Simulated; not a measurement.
Reaction (hydrogenolysis of a C–N bond): `NCC1O[SiH2]1` + H₂ → `CC1O[SiH2]1` + NH₃

Program: an electronic-structure code. Geometries: PBE0-D4/def2-TZVP. ΔE: electronic, gas phase. CCSD(T)/CBS adds triple-zeta CCSD(T) − MP2 to the extrapolated MP2 energy (def2 sets, frozen cores). This one scheme is used for every species. Functionals use def2-TZVPP. HSE06 is defined as in plane-wave codes. Each species was taken in one conformer, which may not be the lowest.

| level | ΔE (kJ/mol) | difference from CCSD(T)/CBS |
| --- | --- | --- |
| revPBE-D4 | -79.8 | 10.7 |
| PBE0-D4 | -89.5 | 1.0 |
| r2SCANh-D4 | -89.5 | 1.0 |
| CAM-B3LYP-D4 | -90.6 | -0.1 |
| ωB97X-V | -87.8 | 2.7 |
| ωB97M-V | -89.5 | 1.0 |
| B2PLYP | -94.0 | -3.5 |
| PBE | -90.1 | 0.4 |
| revPBE | -93.9 | -3.4 |
| HSE06 | -93.5 | -3.0 |
| BHLYP | -99.0 | -8.5 |
| HF/def2-SVP | -97.5 | -7.0 |
| MP2/def2-SVP | -80.5 | 10.0 |
| CCSD/def2-SVP | -84.5 | 6.0 |
| MP2/def2-TZVPP | -88.8 | 1.7 |
| SCS-MP2/def2-QZVPP | -91.0 | -0.5 |
| CCSD(T)/CBS | -90.5 | 0 |

Largest T1 diagnostic among the species: 0.013.

From PBE to PBE0 (25 % exact exchange), in def2-TZVPP and without D4, ΔE moves by −3.6 kJ/mol. The D4 term adds +7.5 kJ/mol with B3LYP and +4.2 kJ/mol with PBE0; it sums over pairs of atoms, weighted by their polarisabilities, and B3LYP, whose exchange is more repulsive, gets the larger term.

CCSD(T)/CBS has its own doubt, a few kJ/mol and more with outer-core shells, so smaller differences from it don't rank the levels.

B3LYP here is the variant with VWN-RPA as its local correlation; programs differ in this.

Wall-clock times of runs on species here (2 to 12 atoms): revPBE-D4/def2-TZVPP single point (4 runs), 0.1 to 2.3 s each; B3LYP-D4/def2-TZVPP single point (4 runs), 0.1 to 5.5 s each; wB97M-V/def2-TZVPP single point (4 runs), 0.15 to 11 s each; PBE0-D4/def2-TZVP vibrational analysis (4 runs), 0.15 s to 2.6 min each. They ran on 2 to 4 threads of various AMD EPYC and Intel Xeon processors (where recorded). Some hosts were shared, so the times are rough. The program was a development build.
